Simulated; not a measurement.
Values are calculated unless marked as measured or tabulated.
Task: The mean radii <r> (bohr) of the occupied orbitals of an atom or ion are listed with their occupations. Code: a radial shooting solver on a logarithmic mesh with Libxc functionals. Model: Dirac Kohn-Sham, BLYP, spin-unpolarised, spherical densities, finite nucleus; Fermi nuclear charge, rms radius of each element as measured or else 0.836 A^(1/3) + 0.57 fm.

| orbital | occ. | <r> |
|---|---|---|
| 1s1/2 | 2 | 0.01505 |
| 2s1/2 | 2 | 0.06253 |
| 2p1/2 | 2 | 0.05102 |
| 2p3/2 | 4 | 0.06045 |
| 3s1/2 | 2 | 0.1626 |
| 3p1/2 | 2 | 0.1532 |
| 3p3/2 | 4 | 0.1703 |
| 3d3/2 | 4 | 0.1475 |
| 3d5/2 | 6 | 0.1526 |
| 4s1/2 | 2 | 0.3565 |
| 4p1/2 | 2 | 0.3562 |
| 4p3/2 | 4 | 0.3915 |
| 4d3/2 | 4 | 0.3923 |
| 4d5/2 | 6 | 0.4032 |
| 4f5/2 | 6 | 0.4040 |
| 4f7/2 | 8 | 0.4098 |
| 5s1/2 | 2 | 0.7677 |
| 5p1/2 | 2 | 0.8081 |
| 5p3/2 | 4 | 0.8896 |
| 5d3/2 | 4 | 1.031 |
| 5d5/2 | 6 | 1.060 |
| 6s1/2 | 1 | 1.653 |

Name the element and its charge. Open shells, if any, fill j = l - 1/2 first.

Result: Z = 86, radon, charge +7: Rn7+ in [Xe] 4f14 5d10 6s1. The 1s radius gives Z: for a bare nucleus <r> = (2 gamma + 1)/(2Z) with gamma = sqrt(1 - (Z/c)^2), 0.01487 bohr for Z = 86, and screening makes it slightly larger (0.01505 here). The occupations add up to 79, and the charge is Z minus that.

Cost: the run behind this needed 0.11 s of wall time on one thread (processor not recorded).
